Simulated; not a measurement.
`[CH3][AlH][S][SiH3]` + `IC1CO1` → `[SiH3][C@H]1O[C@@H]1I` + `[CH3][AlH][SH]`  (formal exchange of groups at the Si–S bond)

Computed with an electronic-structure code on PBE0-D4/def2-TZVP structures; ΔE is electronic, products minus reactants. CBS: MP2 limit from def2 TZ/QZ plus the TZ coupled-cluster correction, frozen cores. This one scheme is used for every species. DFT in def2-TZVPP. B3LYP here is the variant with VWN-RPA as its local correlation; programs differ in this. def2 core potentials past Kr. For I outer-core shells are correlated without core-valence functions, which leaves a few kJ/mol of doubt a bond. One conformer a species, not always the lowest.

```csv
level,ΔE (kJ/mol),difference from CCSD(T)/CBS
PBE-D4,69.6,-0.2
PBE0-D4,73.6,3.8
B3LYP-D4,68.6,-1.2
ωB97M-V,69.7,-0.1
B2PLYP,67.2,-2.6
PBE,67.4,-2.4
r2SCAN,71.9,2.1
PBE0,71.7,1.9
MP2/def2-TZVPP,71.7,1.9
SCS-MP2/def2-TZVPP,69.5,-0.3
CCSD/def2-TZVPP,67.7,-2.1
MP2/def2-QZVPP,73.0,3.2
SCS-MP2/def2-QZVPP,70.8,1.0
HF/CBS(def2),72.8,3.0
MP2/CBS(def2),74.0,4.2
CCSD/CBS(def2),70.1,0.3
CCSD(T)/CBS,69.8,0
```

Largest T1 diagnostic among the species: 0.012.

The D4 term adds +3.8 kJ/mol with B3LYP and +1.9 kJ/mol with PBE0; it sums over pairs of atoms, weighted by their polarisabilities, and B3LYP, whose exchange is more repulsive, gets the larger term. From PBE to PBE0 (25 % exact exchange), in def2-TZVPP and without D4, ΔE moves by +4.3 kJ/mol.

CCSD(T)/CBS has its own doubt, a few kJ/mol and more with outer-core shells, so smaller differences from it don't rank the levels.

Wall times of runs on species here (7 to 11 atoms): PBE-D4/def2-TZVPP single point (4 runs), 2.8 to 3.5 s each on 2 to 4 threads; B97M-V/def2-TZVPP single point (2 runs), 7.5 to 12 s each on 2 threads; MP2/def2-QZVPP single point (3 runs), 19 to 30 s each on 2 to 4 threads; PBE0-D4/def2-TZVP vibrational analysis (2 runs), 2 to 2.4 min each on 2 threads. They ran on Arm Neoverse V1 or Intel Xeon Platinum 8488C (where recorded). Some hosts were shared, and the program was a development build.
